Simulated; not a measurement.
Results of a calculation; reference values are marked as such.
Problem. Species: Cm. Configuration: [Rn] 5f7 6d1 7s2. Code: a radial shooting solver on a logarithmic mesh with Libxc functionals. Model: scalar-relativistic Kohn-Sham, LDA (Slater exchange, Perdew-Wang correlation), spin-polarised, spherical densities, finite nucleus; open shells are filled with parallel spins first (spin-orbit coupling, left out, can overturn this in heavy ions); Fermi nuclear charge, rms radius 5.8153 fm; hard spherical wall at 12 bohr. Some entries of the table are withheld. Estimate them.

| orbital | occ. | eigenvalue (eV) | <r^2> (bohr^2) |
|---|---|---|---|
| 1s down | 1 | -128608.2 | 0.0002320 |
| 1s up | 1 | -128608.2 | 0.0002320 |
| 2s up | 1 | -24452.63 | 0.003445 |
| 2s down | 1 | -24452.57 | 0.003445 |
| 2p up | 3 | -20020.94 | 0.003150 |
| 2p down | 3 | -20020.88 | 0.003150 |
| 3s up | 1 | -6261.272 | 0.02208 |
| 3s down | 1 | -6260.463 | 0.02207 |
| 3p up | 3 | -5043.130 | 0.02406 |
| 3p down | 3 | -5042.289 | 0.02406 |
| 3d up | 5 | -4050.031 | 0.02010 |
| 3d down | 5 | -4049.345 | 0.02010 |
| 4s up | 1 | -1636.450 | 0.1009 |
| 4s down | 1 | -1635.844 | 0.1009 |
| 4p up | 3 | -1238.948 | 0.1191 |
| 4p down | 3 | -1238.385 | 0.1191 |
| 4d up | 5 | -861.6717 | 0.1293 |
| 4d down | 5 | -861.0512 | 0.1292 |
| 4f up | 7 | -470.4004 | 0.1251 |
| 4f down | 7 | -469.5390 | 0.1249 |
| 5s up | 1 | -374.1492 | 0.4209 |
| 5s down | 1 | -371.4794 | 0.4190 |
| 5p up | 3 | -248.3438 | 0.5389 |
| 5p down | 3 | -245.0193 | 0.5361 |
| 5d up | 5 | -122.2177 | 0.7366 |
| 5d down | 5 | -118.3338 | 0.7331 |
| 6s up | 1 | -57.3449 | 2.007 |
| 6s down | 1 | -53.6177 | 2.044 |
| 6p up | 3 | -27.0772 | 3.152 |
| 6p down | 3 | -24.1847 | 3.285 |
| 5f up | 7 | -8.1961 | 1.826 |
| 7s up | 1 | -4.9350 | 15.70 |
| 5f down | 0 | -4.3611 | 2.043 |
| 7s down | 1 | -4.2002 | 17.42 |
| 6d up | 1 | -2.5863 | (1) |
| 6d down | 0 | -1.4140 | (2) |
| 7p up | 0 | -1.1995 | 31.46 |
| 7p down | 0 | -0.8960 | 34.22 |
| 7d up | 0 | 1.8946 | 55.94 |
| 7d down | 0 | 2.1649 | 56.02 |
| 6f up | 0 | 2.9808 | 58.40 |
| 6f down | 0 | 3.0421 | 59.46 |

Solution. 
(1) 6d up <r^2> (bohr^2): 11.01
(2) 6d down <r^2> (bohr^2): 14.46

Cost: the run behind this needed 0.44 s (wall time) on one thread (processor not recorded).
